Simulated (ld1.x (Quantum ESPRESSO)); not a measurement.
**samarium: ultrasoft pseudisation with PBE, scalar-relativistic reference atom.**

The input file (ld1.x (Quantum ESPRESSO) 7.5):

```
&input
   title='Sm', zed=62., rel=1, dft='PBE', iswitch=3,
   config='[Xe] 4f6 5d0 6s0 6p0',
   nld=4, rlderiv=3.80, eminld=-6.0, emaxld=5.0, deld=0.02
 /
 &inputp
   pseudotype=3, tm=.true., lloc=-1, rcloc=1.40,
   nlcc=.true., new_core_ps=.true., rcore=1.15,
   which_augfun='PSQ', rmatch_augfun_nc=.true.,
   file_pseudopw='Sm.UPF', file_wfcaegen='ae.wfc', file_wfcncgen='nc.wfc', file_beta='beta', file_chi='chi', file_wfcusgen='us.wfc'
 /
8
5S  1  0   2.00   0.00  2.15  2.70  0.0
6S  2  0   0.00   0.00  2.15  2.70  0.0
5P  2  1   6.00   0.00  2.90  3.50  0.0
6P  3  1   0.00   0.00  2.90  3.50  0.0
5D  3  2   0.00   0.00  2.60  2.90  0.0
5D  3  2   0.00   0.05  2.60  2.90  0.0
4F  4  3   6.00   0.00  1.55  1.80  0.0
4F  4  3   0.00  -0.15  1.55  1.80  0.0
 &test
   configts(1)='4f6 5s2 5p6 5d0 6s0 6p0'
 /
```

Command:

```bash
ld1.x < Sm.in > Sm.out
```

The program printed (shortened: banner, matrices, multipoles, cross overlaps and the repeated all-electron block are left out):

```
Program LD1 v.7.5
     --------------------------- All-electron run ----------------------------

     Sm
     scalar relativistic calculation

     atomic number is 62.00
     dft =PBE   lsd =0 sic =0 latt =0  beta=0.20 tr2=1.0E-14
     Exchange-correlation= PBE
                           (   1   4   3   4   0   0   0)
     mesh =1259 r(mesh) =  99.27220 a.u. xmin = -7.00 dx = 0.01250
     1 Ry =  13.60569312 eV, c = 137.03599908

     n l     nl                  e(Ry)          e(Ha)          e(eV)
     1 0     1S 1( 2.00)     -3431.9157     -1715.9578    -46693.5916
     2 0     2S 1( 2.00)      -561.6199      -280.8100     -7641.2280
     2 1     2P 1( 6.00)      -501.0593      -250.5296     -6817.2589
     3 0     3S 1( 2.00)      -123.8033       -61.9016     -1684.4291
     3 1     3P 1( 6.00)      -104.8746       -52.4373     -1426.8914
     4 0     4S 1( 2.00)       -25.3783       -12.6891      -345.2889
     4 1     4P 1( 6.00)       -19.1600        -9.5800      -260.6850
     3 2     3D 1(10.00)       -79.2629       -39.6314     -1078.4264
     5 0     5S 1( 2.00)        -4.1634        -2.0817       -56.6455
     5 1     5P 1( 6.00)        -2.6850        -1.3425       -36.5317
     4 2     4D 1(10.00)       -10.4393        -5.2196      -142.0332
     4 3     4F 1( 6.00)        -1.1547        -0.5773       -15.7104
     5 2     5D 1( 0.00)        -1.0011        -0.5006       -13.6208
     6 0     6S 1( 0.00)        -1.0128        -0.5064       -13.7796
     6 1     6P 1( 0.00)        -0.7209        -0.3604        -9.8079

     final scf error:  5.7E-15 reached in  33 iterations

     Etot =  -20853.180749 Ry,  -10426.590375 Ha, -283721.977913 eV

     Ekin =   22292.504341 Ry,   11146.252170 Ha,  303304.973003 eV
     Encl =  -50708.703228 Ry,  -25354.351614 Ha, -689927.054779 eV
     Eh   =    8032.966799 Ry,    4016.483400 Ha,  109294.081136 eV
     Exc  =    -469.948662 Ry,    -234.974331 Ha,   -6393.977273 eV

     normalization and overlap integrals

     s(1S/1S) =  1.000000  <r> =   0.0227  <r2> =    0.0007  r(max) =   0.0144
     s(2S/2S) =  1.000000  <r> =   0.0970  <r2> =    0.0111  r(max) =   0.0819
     s(2P/2P) =  1.000000  <r> =   0.0855  <r2> =    0.0089  r(max) =   0.0662
     s(3S/3S) =  1.000000  <r> =   0.2549  <r2> =    0.0742  r(max) =   0.2341
     s(3P/3P) =  1.000000  <r> =   0.2533  <r2> =    0.0743  r(max) =   0.2283
     s(4S/4S) =  1.000000  <r> =   0.5792  <r2> =    0.3785  r(max) =   0.5408
     s(4P/4P) =  1.000000  <r> =   0.6133  <r2> =    0.4278  r(max) =   0.5615
     s(3D/3D) =  1.000000  <r> =   0.2310  <r2> =    0.0627  r(max) =   0.1869
     s(5S/5S) =  1.000000  <r> =   1.4079  <r2> =    2.2291  r(max) =   1.2654
     s(5P/5P) =  1.000000  <r> =   1.6470  <r2> =    3.0760  r(max) =   1.4339
     s(4D/4D) =  1.000000  <r> =   0.6709  <r2> =    0.5224  r(max) =   0.5903
     s(4F/4F) =  1.000000  <r> =   0.9929  <r2> =    1.3363  r(max) =   0.6129
     s(5D/5D) =  1.000000  <r> =   2.5461  <r2> =    7.5554  r(max) =   2.0347
     s(6S/6S) =  1.000000  <r> =   3.5596  <r2> =   14.1340  r(max) =   3.2312
     s(6P/6P) =  1.000000  <r> =   4.3264  <r2> =   20.9343  r(max) =   3.8976

     ------------------------ End of All-electron run ------------------------

     --------------------- Generating US pseudopotential ---------------------

      Generating local potential from pseudized AE potential:
      Matching radius rcloc =   1.4000

      Local pseudo, rcloc= 1.416 Estimated cut-off energy=    12.04 Ry

      Computing core charge for nlcc:

       r > 1.16 : true rho core
      Core charge pseudized with two Bessel functions
      Integrated core pseudo-charge :  14.08
      Wfc-us  5S rcutus= 2.712  Estimated cut-off energy=     7.86 Ry
      Wfc-us  6S rcutus= 2.712  Estimated cut-off energy=    16.15 Ry
      Wfc-us  5P rcutus= 3.483  Estimated cut-off energy=     7.44 Ry
      Wfc-us  6P rcutus= 3.483  Estimated cut-off energy=     5.91 Ry
      Wfc-us  5D rcutus= 2.924  Estimated cut-off energy=    13.51 Ry
      Wfc-us  5D rcutus= 2.924  Estimated cut-off energy=    21.98 Ry
      Wfc-us  4F rcutus= 1.818  Estimated cut-off energy=    48.32 Ry
      Wfc-us  4F rcutus= 1.818  Estimated cut-off energy=    81.16 Ry

     Q pseudized with Bessel functions
     Expected ecutrho=     240.5902 due to l1=  3   l2=  3

     ------------------- End of pseudopotential generation -------------------

     Computing logarithmic derivative in   3.77777

       Warning: n=3, l=1 expected 1 nodes, found 0
       Setting wfc to zero for this iteration
       (This warning will only be printed once per wavefunction)

     Computing logarithmic derivative in   3.77777
     Computing the partial wave expansion
     R is outside the sphere for l=    0 j= 0.00
     R is outside the sphere for l=    0 j= 0.00
     R is outside the sphere for l=    1 j= 0.00
     R is outside the sphere for l=    1 j= 0.00
     R is outside the sphere for l=    2 j= 0.00
     R is outside the sphere for l=    2 j= 0.00
     R is outside the sphere for l=    3 j= 0.00
     R is outside the sphere for l=    3 j= 0.00

     ---------------------- Testing the pseudopotential ----------------------

     Sm
     scalar relativistic calculation

     atomic number is 62.00   valence charge is 16.00
     dft =PBE   lsd =0 sic =0 latt =0  beta=0.20 tr2=1.0E-14
     mesh =1259 r(mesh) =  99.27220 xmin = -7.00 dx = 0.01250

     n l     nl             e AE (Ry)        e PS (Ry)    De AE-PS (Ry)
     4 3     4F   1( 6.00)       -1.15469       -1.15469        0.00000
     1 0     5S   1( 2.00)       -4.16337       -4.16337       -0.00000
     2 1     5P   1( 6.00)       -2.68503       -2.68503       -0.00000
     3 2     5D   1( 0.00)       -1.00111       -1.00111        0.00000
     2 0     6S   1( 0.00)       -1.01278       -1.01278        0.00000
     3 1     6P   1( 0.00)       -0.72086       -0.33023       -0.39064  !

     eps = 1.4E-15  iter =  4

     Etot =  -20853.180749 Ry,  -10426.590375 Ha, -283721.977913 eV
     Etotps =  -202.636130 Ry,    -101.318065 Ha,   -2757.004995 eV

     Ekin =      21.359499 Ry,      10.679750 Ha,     290.610793 eV
     Encl =    -402.337185 Ry,    -201.168592 Ha,   -5474.076265 eV
     Ehrt =     139.190507 Ry,      69.595254 Ha,    1893.783326 eV
     Ecxc =     -62.403055 Ry,     -31.201527 Ha,    -849.036813 eV
     (Ecc =     -35.216275 Ry,     -17.608137 Ha,    -479.141825 eV)
     Epseu=     101.554103 Ry,      50.777052 Ha,    1381.713964 eV

     ---------------------- End of pseudopotential test ----------------------
```

The ghost test of this file was not conclusive. Its overlap operator is not positive definite in a basis up to 400 Ry (lowest eigenvalue s -0.04), so the file is unfit for use: the generalised eigenproblem breaks down once the basis is large enough, and its test numbers describe a broken file.

Generation and configuration tests took about 8.2 s on one core of a shared server CPU.
